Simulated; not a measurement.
def2 core potentials replace the inner electrons of Sn.

Species: [C2H5Sn(O)HCO2]6 drum (charge 0, multiplicity 1).

Method: the program with PBE-D3(BJ)/def2-SVP. No frequencies were computed at this level.

Input:
```yaml
crystal:
  periodic: [false, false, false]
  atoms:
    - { symbol: Sn, position_ang: [2.4138, -0.2117, 1.054] }
    - { symbol: O, position_ang: [1.0142, 1.4071, 1.0476] }
    - { symbol: Sn, position_ang: [-1.0709, 1.7999, 1.0411] }
    - { symbol: O, position_ang: [-1.7144, -0.1839, 1.0462] }
    - { symbol: Sn, position_ang: [-1.0535, -2.1812, 1.0392] }
    - { symbol: O, position_ang: [1.0159, -1.7791, 1.0474] }
    - { symbol: O, position_ang: [1.9519, -0.1881, -1.05] }
    - { symbol: Sn, position_ang: [1.2608, 1.8077, -1.0553] }
    - { symbol: O, position_ang: [-0.827, 1.4171, -1.0309] }
    - { symbol: Sn, position_ang: [-2.2014, -0.1886, -1.0402] }
    - { symbol: O, position_ang: [-0.834, -1.7869, -1.0414] }
    - { symbol: Sn, position_ang: [1.2511, -2.1736, -1.0435] }
    - { symbol: O, position_ang: [4.0718, 1.1807, 0.7461] }
    - { symbol: O, position_ang: [3.2569, 2.6047, -0.7491] }
    - { symbol: C, position_ang: [4.1847, 2.1655, 0.0] }
    - { symbol: H, position_ang: [5.1239, 2.7303, 0.0072] }
    - { symbol: O, position_ang: [0.9257, 3.9698, -0.7582] }
    - { symbol: O, position_ang: [-0.7384, 3.9645, 0.7615] }
    - { symbol: C, position_ang: [0.0952, 4.5308, 0.0021] }
    - { symbol: H, position_ang: [0.0724, 5.6256, 0.0047] }
    - { symbol: O, position_ang: [-3.0953, 2.6026, 0.746] }
    - { symbol: O, position_ang: [-3.8978, 1.1502, -0.7653] }
    - { symbol: C, position_ang: [-3.9874, 2.1878, -0.0218] }
    - { symbol: H, position_ang: [-4.9347, 2.7195, -0.0063] }
    - { symbol: O, position_ang: [-3.8895, -1.5547, -0.7526] }
    - { symbol: O, position_ang: [-3.0894, -2.9602, 0.7555] }
    - { symbol: C, position_ang: [-3.9982, -2.5657, 0.0166] }
    - { symbol: H, position_ang: [-4.9222, -3.081, 0.0112] }
    - { symbol: O, position_ang: [-0.7256, -4.3373, 0.7477] }
    - { symbol: O, position_ang: [0.9158, -4.3173, -0.7707] }
    - { symbol: C, position_ang: [0.0914, -4.9142, 0.002] }
    - { symbol: H, position_ang: [0.1031, -6.0034, -0.0175] }
    - { symbol: O, position_ang: [3.2736, -2.9621, -0.7486] }
    - { symbol: O, position_ang: [4.1022, -1.546, 0.7586] }
    - { symbol: C, position_ang: [4.1867, -2.5404, -0.0082] }
    - { symbol: H, position_ang: [5.1258, -3.0897, 0.0052] }
    - { symbol: C, position_ang: [3.2779, -0.1606, 3.0254] }
    - { symbol: C, position_ang: [2.9818, 1.0114, 3.8678] }
    - { symbol: H, position_ang: [4.357, -0.2668, 2.8811] }
    - { symbol: H, position_ang: [2.9542, -1.0735, 3.5302] }
    - { symbol: H, position_ang: [3.4483, 0.9313, 4.8459] }
    - { symbol: H, position_ang: [3.3299, 1.9753, 3.399] }
    - { symbol: H, position_ang: [1.8979, 1.1371, 4.0636] }
    - { symbol: C, position_ang: [-1.4844, 2.58, 2.9996] }
    - { symbol: C, position_ang: [-2.2032, 3.9054, 3.0627] }
    - { symbol: H, position_ang: [-0.5476, 2.6466, 3.5673] }
    - { symbol: H, position_ang: [-2.1038, 1.8248, 3.5314] }
    - { symbol: H, position_ang: [-2.3765, 4.241, 4.0819] }
    - { symbol: H, position_ang: [-1.6068, 4.6833, 2.555] }
    - { symbol: H, position_ang: [-3.1644, 3.8784, 2.5371] }
    - { symbol: C, position_ang: [-1.4885, -2.9375, 3.0118] }
    - { symbol: C, position_ang: [-2.3095, -2.0154, 3.9144] }
    - { symbol: H, position_ang: [-0.5554, -3.1872, 3.5025] }
    - { symbol: H, position_ang: [-2.0435, -3.8729, 2.8984] }
    - { symbol: H, position_ang: [-2.4687, -2.4784, 4.8908] }
    - { symbol: H, position_ang: [-1.7476, -1.0891, 4.0986] }
    - { symbol: H, position_ang: [-3.2753, -1.7721, 3.4848] }
    - { symbol: C, position_ang: [1.6973, 2.5767, -3.0093] }
    - { symbol: C, position_ang: [0.4979, 2.7945, -3.9152] }
    - { symbol: H, position_ang: [2.3778, 1.865, -3.4896] }
    - { symbol: H, position_ang: [2.239, 3.5344, -2.9032] }
    - { symbol: H, position_ang: [0.8034, 3.1866, -4.8774] }
    - { symbol: H, position_ang: [-0.0756, 1.8712, -4.0907] }
    - { symbol: H, position_ang: [-0.1958, 3.5175, -3.4664] }
    - { symbol: C, position_ang: [-3.0874, -0.1958, -3.018] }
    - { symbol: C, position_ang: [-2.784, 1.0333, -3.8614] }
    - { symbol: H, position_ang: [-4.1668, -0.2658, -2.8881] }
    - { symbol: H, position_ang: [-2.745, -1.0822, -3.5464] }
    - { symbol: H, position_ang: [-3.2795, 0.9469, -4.8635] }
    - { symbol: H, position_ang: [-3.1223, 1.9547, -3.3902] }
    - { symbol: H, position_ang: [-1.6962, 1.1273, -4.0428] }
    - { symbol: C, position_ang: [1.6809, -2.9404, -3.0104] }
    - { symbol: C, position_ang: [2.4971, -4.2286, -3.0564] }
    - { symbol: H, position_ang: [2.2256, -2.1896, -3.5738] }
    - { symbol: H, position_ang: [0.73, -3.0944, -3.5285] }
    - { symbol: H, position_ang: [2.6512, -4.5325, -4.0861] }
    - { symbol: H, position_ang: [3.4647, -4.0924, -2.5734] }
    - { symbol: H, position_ang: [1.9588, -5.0461, -2.539] }
basis:
  gaussian: { orbitals: def2-svp }
hamiltonian:
  xc: pbe
  dispersion: d3bj
relax:
  max_steps: 150
  f_tol: 0.02
scf:
  lower_state_search: "off"
```

Output:

```
[...]
reference -90999.29935482 eV, -3344.1625697490 hartree; 210, 210 occupied and 630, 630 virtual orbitals, 9252 factors
relax step  21: F+E_penalty+E_count = -91002.96148421 eV  Δ(F+E_penalty+E_count) = -3.775e-3 eV  max|allowed force component| = 1.129e-1 eV/Å  Δτ_max = 0.0952 Å  (23 SCF iters, accepted)
these checks for a lower state are left out or cut short: stability, starts, cluster_reference, orbital_swaps, neighbouring_geometries, increment
9252 factors; their error is unknown
mean field -90999.30086303 eV, -3344.1626251748 hartree, gradient 2.5e-6 eV, S^2 0.000000; 0 other end points of the search recorded, 0 dependent functions left out
reference -90999.30096098 eV, -3344.1626287744 hartree; 210, 210 occupied and 630, 630 virtual orbitals, 9252 factors
relax step  22: F+E_penalty+E_count = -91002.96342872 eV  Δ(F+E_penalty+E_count) = -1.945e-3 eV  max|allowed force component| = 1.136e-1 eV/Å  Δτ_max = 0.0476 Å  (24 SCF iters, accepted)
these checks for a lower state are left out or cut short: stability, starts, cluster_reference, orbital_swaps, neighbouring_geometries, increment
9252 factors; their error is unknown
mean field -90999.30310460 eV, -3344.1627075509 hartree, gradient 2.3e-6 eV, S^2 0.000000; 0 other end points of the search recorded, 0 dependent functions left out
reference -90999.30320250 eV, -3344.1627111486 hartree; 210, 210 occupied and 630, 630 virtual orbitals, 9252 factors
relax step  23: F+E_penalty+E_count = -91002.96611250 eV  Δ(F+E_penalty+E_count) = -2.684e-3 eV  max|allowed force component| = 1.086e-1 eV/Å  Δτ_max = 0.1006 Å  (23 SCF iters, accepted)
these checks for a lower state are left out or cut short: stability, starts, cluster_reference, orbital_swaps, neighbouring_geometries, increment
9252 factors; their error is unknown
mean field evaluation 192: about -90999.2939 eV, gradient 5.7e-1 eV
mean field -90999.29473125 eV, -3344.1623998359 hartree, gradient 1.6e-6 eV, S^2 0.000000; 0 other end points of the search recorded, 0 dependent functions left out
reference -90999.29482912 eV, -3344.1624034326 hartree; 210, 210 occupied and 630, 630 virtual orbitals, 9252 factors
relax step  24: F+E_penalty+E_count = -91002.95827626 eV  Δ(F+E_penalty+E_count) = +7.836e-3 eV  max|allowed force component| = 2.747e-1 eV/Å  Δτ_max = 0.1706 Å  (22 SCF iters, rejected (line search))
these checks for a lower state are left out or cut short: stability, starts, cluster_reference, orbital_swaps, neighbouring_geometries, increment
9252 factors; their error is unknown
mean field -90999.30547333 eV, -3344.1627946004 hartree, gradient 2.0e-6 eV, S^2 0.000000; 0 other end points of the search recorded, 0 dependent functions left out
reference -90999.30557121 eV, -3344.1627981973 hartree; 210, 210 occupied and 630, 630 virtual orbitals, 9252 factors
relax step  25: F+E_penalty+E_count = -91002.96917617 eV  Δ(F+E_penalty+E_count) = -3.064e-3 eV  max|allowed force component| = 6.801e-2 eV/Å  Δτ_max = 0.0580 Å  (24 SCF iters, accepted)
these checks for a lower state are left out or cut short: stability, starts, cluster_reference, orbital_swaps, neighbouring_geometries, increment
9252 factors; their error is unknown
mean field -90999.29639640 eV, -3344.1624610293 hartree, gradient 1.6e-6 eV, S^2 0.000000; 0 other end points of the search recorded, 0 dependent functions left out
reference -90999.29649424 eV, -3344.1624646248 hartree; 210, 210 occupied and 630, 630 virtual orbitals, 9252 factors
relax step  26: F+E_penalty+E_count = -91002.96195561 eV  Δ(F+E_penalty+E_count) = +7.221e-3 eV  max|allowed force component| = 2.931e-1 eV/Å  Δτ_max = 0.0974 Å  (23 SCF iters, rejected (line search))
these checks for a lower state are left out or cut short: stability, starts, cluster_reference, orbital_swaps, neighbouring_geometries, increment
9252 factors; their error is unknown
mean field -90999.30584537 eV, -3344.1628082726 hartree, gradient 1.8e-6 eV, S^2 0.000000; 0 other end points of the search recorded, 0 dependent functions left out
reference -90999.30594324 eV, -3344.1628118690 hartree; 210, 210 occupied and 630, 630 virtual orbitals, 9252 factors
relax step  27: F+E_penalty+E_count = -91002.97073854 eV  Δ(F+E_penalty+E_count) = -1.562e-3 eV  max|allowed force component| = 2.730e-2 eV/Å  Δτ_max = 0.0474 Å  (24 SCF iters, accepted)
these checks for a lower state are left out or cut short: stability, starts, cluster_reference, orbital_swaps, neighbouring_geometries, increment
9252 factors; their error is unknown
mean field evaluation 224: about -90999.3056 eV, gradient 1.7e-6 eV
mean field -90999.30557068 eV, -3344.1627981777 hartree, gradient 1.7e-6 eV, S^2 0.000000; 0 other end points of the search recorded, 0 dependent functions left out
reference -90999.30566853 eV, -3344.1628017737 hartree; 210, 210 occupied and 630, 630 virtual orbitals, 9252 factors
relax step  28: F+E_penalty+E_count = -91002.97114593 eV  Δ(F+E_penalty+E_count) = -4.074e-4 eV  max|allowed force component| = 2.524e-2 eV/Å  Δτ_max = 0.0330 Å  (24 SCF iters, accepted)
these checks for a lower state are left out or cut short: stability, starts, cluster_reference, orbital_swaps, neighbouring_geometries, increment
9252 factors; their error is unknown
mean field -90999.30522172 eV, -3344.1627853537 hartree, gradient 1.6e-6 eV, S^2 0.000000; 0 other end points of the search recorded, 0 dependent functions left out
reference -90999.30531956 eV, -3344.1627889493 hartree; 210, 210 occupied and 630, 630 virtual orbitals, 9252 factors
relax step  29: F+E_penalty+E_count = -91002.97140659 eV  Δ(F+E_penalty+E_count) = -2.607e-4 eV  max|allowed force component| = 1.742e-2 eV/Å  Δτ_max = 0.0269 Å  (24 SCF iters, accepted)
Total energy: -91002.97150443 eV, -3344.2975187582 hartree
Atom 0 at     2.366504    -0.174871     1.254450 Å, force    -0.001003    -0.000093     0.001231 eV/Å
Atom 1 at     1.114827     1.532126     0.912437 Å, force    -0.000896    -0.001229     0.001510 eV/Å
Atom 2 at    -0.997738     1.802363     1.115458 Å, force     0.000091    -0.001678     0.001224 eV/Å
Atom 3 at    -1.840853    -0.152086     0.885978 Å, force     0.000021     0.001077    -0.000852 eV/Å
Atom 4 at    -1.022780    -2.103661     1.221113 Å, force     0.001975    -0.000250     0.000850 eV/Å
Atom 5 at     1.094493    -1.877633     1.018248 Å, force     0.001304    -0.000558    -0.000339 eV/Å
Atom 6 at     2.129165    -0.234678    -0.860942 Å, force     0.000061     0.000714    -0.000555 eV/Å
Atom 7 at     1.312203     1.715212    -1.197088 Å, force     0.001745    -0.000608    -0.001398 eV/Å
Atom 8 at    -0.809738     1.501772    -0.982596 Å, force     0.001679     0.000033     0.000012 eV/Å
Atom 9 at    -2.071858    -0.207914    -1.227062 Å, force     0.000029    -0.001849    -0.002106 eV/Å
Atom 10 at    -0.818240    -1.912337    -0.889326 Å, force    -0.001508     0.000486    -0.000789 eV/Å
Atom 11 at     1.291390    -2.189779    -1.084965 Å, force     0.001319     0.000498     0.001180 eV/Å
Atom 12 at     4.089900     1.214441     0.918880 Å, force    -0.002802     0.005873    -0.006925 eV/Å
Atom 13 at     3.392124     2.461896    -0.864432 Å, force    -0.006944    -0.000454     0.001230 eV/Å
Atom 14 at     4.215614     2.102301     0.026316 Å, force     0.010764    -0.004790     0.005644 eV/Å
Atom 15 at     5.195946     2.647555     0.023647 Å, force    -0.000137    -0.000202     0.000643 eV/Å
Atom 16 at     0.952588     3.909326    -0.949661 Å, force    -0.001894    -0.000887     0.000288 eV/Å
Atom 17 at    -0.588768     3.970848     0.736973 Å, force     0.002850     0.000172    -0.000588 eV/Å
Atom 18 at     0.186345     4.482606    -0.122053 Å, force    -0.003196     0.000663    -0.000817 eV/Å
Atom 19 at     0.195480     5.603946    -0.154691 Å, force     0.001753     0.000716     0.001418 eV/Å
Atom 20 at    -3.069947     2.560323     0.730391 Å, force    -0.004519    -0.001815    -0.006151 eV/Å
Atom 21 at    -3.775159     1.218216    -0.980381 Å, force     0.001953    -0.003786    -0.003232 eV/Å
Atom 22 at    -3.894895     2.156008    -0.139627 Å, force     0.002297     0.006002     0.007922 eV/Å
Atom 23 at    -4.871653     2.706977    -0.170255 Å, force     0.000111     0.000586     0.000614 eV/Å
Atom 24 at    -3.786070    -1.611250    -0.932255 Å, force     0.006532     0.001709    -0.005646 eV/Å
Atom 25 at    -3.091650    -2.872866     0.842157 Å, force     0.002753    -0.002834    -0.003639 eV/Å
Atom 26 at    -3.907185    -2.516927    -0.057124 Å, force    -0.013707     0.007844     0.012959 eV/Å
Atom 27 at    -4.876033    -3.082009    -0.080696 Å, force     0.004414    -0.005791    -0.001693 eV/Å
Atom 28 at    -0.642274    -4.293525     0.994077 Å, force    -0.002652     0.002833     0.004239 eV/Å
Atom 29 at     0.884989    -4.358302    -0.704375 Å, force    -0.002330    -0.001332     0.005763 eV/Å
Atom 30 at     0.119750    -4.868971     0.164268 Å, force     0.005481    -0.005468    -0.009570 eV/Å
Atom 31 at     0.116237    -5.990142     0.203900 Å, force    -0.000939     0.004486     0.000505 eV/Å
Atom 32 at     3.359634    -2.948765    -0.681865 Å, force    -0.001968     0.000197    -0.005304 eV/Å
Atom 33 at     4.058059    -1.617198     1.038852 Å, force    -0.000811     0.002960    -0.002872 eV/Å
Atom 34 at     4.177060    -2.557734     0.200772 Å, force     0.001994    -0.005476     0.011327 eV/Å
Atom 35 at     5.143407    -3.125316     0.248939 Å, force     0.000405     0.001282    -0.004300 eV/Å
Atom 36 at     2.534804    -0.055769     3.410915 Å, force    -0.001301    -0.006858     0.007459 eV/Å
Atom 37 at     2.909868     1.333829     3.912562 Å, force     0.000217     0.003312    -0.004261 eV/Å
Atom 38 at     3.280206    -0.830393     3.679253 Å, force    -0.006027     0.008842    -0.003202 eV/Å
Atom 39 at     1.546698    -0.394445     3.786756 Å, force     0.009389     0.003499    -0.004735 eV/Å
Atom 40 at     2.938620     1.360576     5.022943 Å, force     0.000788     0.001085    -0.002556 eV/Å
Atom 41 at     3.906061     1.641593     3.539126 Å, force    -0.007359    -0.003375     0.002778 eV/Å
Atom 42 at     2.185094     2.102633     3.575010 Å, force     0.004294    -0.006770     0.002766 eV/Å
Atom 43 at    -1.187705     2.050779     3.261678 Å, force    -0.002523     0.007713     0.006204 eV/Å
Atom 44 at    -1.732499     3.410853     3.685142 Å, force     0.000004    -0.004418    -0.004712 eV/Å
Atom 45 at    -0.170601     1.856453     3.659030 Å, force    -0.006338     0.002378    -0.001577 eV/Å
Atom 46 at    -1.845407     1.214074     3.572900 Å, force     0.005700     0.004806    -0.001829 eV/Å
Atom 47 at    -1.824118     3.469630     4.790922 Å, force    -0.000624    -0.000037     0.000234 eV/Å
Atom 48 at    -1.073790     4.237103     3.353575 Å, force    -0.005964    -0.007676     0.000476 eV/Å
Atom 49 at    -2.734558     3.596950     3.250684 Å, force     0.006803    -0.002634     0.001650 eV/Å
Atom 50 at    -1.246396    -2.207697     3.373240 Å, force     0.012515    -0.003373     0.005435 eV/Å
Atom 51 at    -2.648116    -1.849290     3.852258 Å, force    -0.011878     0.003280    -0.000477 eV/Å
Atom 52 at    -0.470685    -1.518388     3.767677 Å, force    -0.011159    -0.008627    -0.006072 eV/Å
Atom 53 at    -0.946960    -3.240889     3.639400 Å, force    -0.005293     0.014533    -0.002922 eV/Å
Atom 54 at    -2.704373    -1.865635     4.962036 Å, force    -0.003566    -0.000007    -0.011210 eV/Å
Atom 55 at    -2.951409    -0.837172     3.513619 Å, force     0.006323    -0.017424     0.006201 eV/Å
Atom 56 at    -3.401939    -2.561169     3.462096 Å, force     0.012746     0.011620     0.008985 eV/Å
Atom 57 at     1.451217     1.846737    -3.354593 Å, force     0.006716    -0.004303     0.007776 eV/Å
Atom 58 at     0.443658     2.809202    -3.970070 Å, force    -0.006952     0.005061    -0.008861 eV/Å
Atom 59 at     1.318050     0.802800    -3.706024 Å, force     0.001196    -0.005534    -0.002126 eV/Å
Atom 60 at     2.502811     2.135862    -3.548143 Å, force     0.004426     0.001857    -0.000140 eV/Å
Atom 61 at     0.529133     2.819377    -5.077813 Å, force    -0.001736    -0.000001     0.002753 eV/Å
Atom 62 at    -0.598027     2.529400    -3.715583 Å, force    -0.004031    -0.001432    -0.002960 eV/Å
Atom 63 at     0.602396     3.843604    -3.608446 Å, force     0.001144     0.005132     0.002040 eV/Å
Atom 64 at    -2.198558    -0.302247    -3.387849 Å, force     0.005203    -0.006127    -0.003584 eV/Å
Atom 65 at    -3.132282     0.724900    -4.016178 Å, force    -0.002458     0.001972    -0.000041 eV/Å
Atom 66 at    -2.504014    -1.346510    -3.597681 Å, force    -0.001725     0.005157     0.002981 eV/Å
Atom 67 at    -1.148451    -0.181450    -3.726592 Å, force    -0.004366     0.001380     0.000891 eV/Å
Atom 68 at    -3.133882     0.631227    -5.123235 Å, force     0.002210    -0.002324    -0.003949 eV/Å
Atom 69 at    -4.174274     0.600078    -3.663555 Å, force     0.000254    -0.000670     0.001194 eV/Å
Atom 70 at    -2.828660     1.762629    -3.771937 Å, force     0.000918     0.001484     0.003109 eV/Å
Atom 71 at     1.473630    -2.464291    -3.228771 Å, force     0.001729    -0.002917    -0.002809 eV/Å
Atom 72 at     2.175258    -3.756687    -3.632961 Å, force    -0.003250     0.002943     0.004745 eV/Å
Atom 73 at     2.016980    -1.561368    -3.574649 Å, force    -0.000604    -0.003042     0.001039 eV/Å
Atom 74 at     0.431097    -2.408527    -3.603266 Å, force     0.003467    -0.000147     0.000262 eV/Å
Atom 75 at     2.240903    -3.838812    -4.739080 Å, force    -0.000596     0.000017    -0.000206 eV/Å
Atom 76 at     3.204259    -3.802421    -3.225964 Å, force    -0.002924    -0.000080    -0.001177 eV/Å
Atom 77 at     1.635190    -4.646984    -3.256096 Å, force     0.000407     0.002675    -0.001355 eV/Å
Dipole moment:    -0.031869     0.023594    -0.005446 e Å
Checks for a lower state left out: stability, starts, cluster_reference, orbital_swaps, neighbouring_geometries, increment
```

Cost: about 110 core-minutes (a rough figure).
